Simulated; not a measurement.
**Cost against result**

Saddle point of CH6O2SSi, closed shell (CH₆O₂SSi ([CH3][Si]([OH])([OH])[SH]) → SiH₂SO₂ ([OH][Si]([OH])[S]) + CH₄; bonds formed: C2–H4; bonds broken: Si1–C2, S3–H4), PBE0-D4/def2-TZVP structure:

```
atom    x (Å)    y (Å)    z (Å)
 Si1  -0.6541   0.2418   0.3507
  C2   1.0211  -0.0780  -0.8407
  S3  -1.9265   0.8073  -1.0957
  H4  -0.2284   0.2814  -1.2889
  O5  -0.0279   1.2751   1.4388
  O6  -0.8660  -1.1746   1.1431
  H7   1.6551   0.7903  -0.6737
  H8   1.1189  -0.3933  -1.8860
  H9   1.3494  -0.9370  -0.2494
 H10   0.1229   0.9150   2.3157
 H11  -1.5645  -1.7280   0.7859
```

Barriers are electronic and count from the start structure reached by relaxing down the imaginary mode.

Program: an electronic-structure code. Basis: as named in each row. Cores are frozen in the correlated methods. B3LYP uses VWN-RPA correlation. Extrapolation: Hartree–Fock as exp(−7.88 √X), correlation as X^−2.97.

Times are rough, for one single point on 8 threads of a shared host (Intel Xeon Platinum 8488C).

The estimate by CCSD(T) at an estimated basis limit (MP2 extrapolated from triple and quadruple zeta, plus CCSD(T) − MP2 in triple zeta) is 2.288 eV.

```json
{"method": "HF", "basis": "STO-3G", "time (s)": "under 1", "barrier (eV)": "5.860", "method less estimate": "3.572"}
{"method": "PBE-D4", "basis": "STO-3G", "time (s)": "under 1", "barrier (eV)": "3.877", "method less estimate": "1.589"}
{"method": "SPW92", "basis": "def2-SVP", "time (s)": "under 1", "barrier (eV)": "1.750", "method less estimate": "-0.538"}
{"method": "PBE-D4", "basis": "def2-SVP", "time (s)": "under 1", "barrier (eV)": "1.946", "method less estimate": "-0.342"}
{"method": "B3LYP-D4", "basis": "6-31G", "time (s)": "under 1", "barrier (eV)": "2.706", "method less estimate": "0.418"}
{"method": "PBE0-D4", "basis": "def2-SVP", "time (s)": "under 1", "barrier (eV)": "2.152", "method less estimate": "-0.136"}
{"method": "SPW92", "basis": "def2-TZVPP", "time (s)": "1", "barrier (eV)": "1.753", "method less estimate": "-0.535"}
{"method": "PBE-D4", "basis": "def2-TZVPP", "time (s)": "2", "barrier (eV)": "1.935", "method less estimate": "-0.353"}
{"method": "BLYP-D4", "basis": "def2-TZVPP", "time (s)": "2", "barrier (eV)": "2.138", "method less estimate": "-0.150"}
{"method": "wB97M-V", "basis": "def2-SVP", "time (s)": "2", "barrier (eV)": "2.304", "method less estimate": "0.016"}
{"method": "BHLYP-D4", "basis": "def2-TZVPP", "time (s)": "2", "barrier (eV)": "2.503", "method less estimate": "0.215"}
{"method": "B3LYP-D4", "basis": "def2-TZVPP", "time (s)": "2", "barrier (eV)": "2.272", "method less estimate": "-0.016"}
{"method": "r2SCAN-D4", "basis": "def2-TZVPP", "time (s)": "2", "barrier (eV)": "2.047", "method less estimate": "-0.241"}
{"method": "CAM-B3LYP-D4", "basis": "def2-TZVPP", "time (s)": "2", "barrier (eV)": "2.367", "method less estimate": "0.079"}
{"method": "PBE0-D4", "basis": "def2-TZVPP", "time (s)": "3", "barrier (eV)": "2.122", "method less estimate": "-0.166"}
{"method": "CCSD(T)", "basis": "def2-SVP", "time (s)": "3", "barrier (eV)": "2.477", "method less estimate": "0.189"}
{"method": "r2SCAN0-D4", "basis": "def2-TZVPP", "time (s)": "3", "barrier (eV)": "2.180", "method less estimate": "-0.108"}
{"method": "RPA on PBE", "basis": "def2-TZVPP", "time (s)": "4", "barrier (eV)": "2.348", "method less estimate": "0.060"}
{"method": "PBE-QIDH", "basis": "def2-TZVPP", "time (s)": "4", "barrier (eV)": "2.239", "method less estimate": "-0.049"}
{"method": "B2PLYP", "basis": "def2-TZVPP", "time (s)": "4", "barrier (eV)": "2.282", "method less estimate": "-0.006"}
{"method": "B97M-V", "basis": "def2-TZVPP", "time (s)": "5", "barrier (eV)": "2.136", "method less estimate": "-0.152"}
{"method": "wB97X-V", "basis": "def2-TZVPP", "time (s)": "5", "barrier (eV)": "2.352", "method less estimate": "0.064"}
{"method": "wB97M-V", "basis": "def2-TZVPP", "time (s)": "5", "barrier (eV)": "2.288", "method less estimate": "0.000"}
{"method": "MP2", "basis": "def2-QZVPP", "time (s)": "17", "barrier (eV)": "2.185", "method less estimate": "-0.103"}
{"method": "CCSD(T)", "basis": "def2-TZVPP", "time (s)": "78", "barrier (eV)": "2.336", "method less estimate": "0.048"}
```

All methods are single points on the PBE0-D4 structures.

T1 diagnostic: at most 0.013.

Labels in which every atom is bracketed show which atoms are joined, not bond orders.
